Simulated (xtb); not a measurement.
Species: H₅B₂N, SMILES `BBN` (charge 0, multiplicity 1).

Task: Give a relaxed geometry from GFN2-xTB run with xtb.

Result: This is not unique; one that fits is the end point of this relaxation (other conformers can exist; outside a Z-matrix the atoms follow the SMILES, hydrogens last).
Z-matrix (Å, degrees):
```
B
N 1 1.3877
H 2 1.0069 1 123.83
H 2 1.0072 3 112.00 1 179.79
H 1 1.1853 2 114.64 3 179.78
B 1 1.6494 5 119.08 2 179.93
H 6 1.1748 1 122.67 5 87.11
H 6 1.1751 7 114.58 1 175.67
```
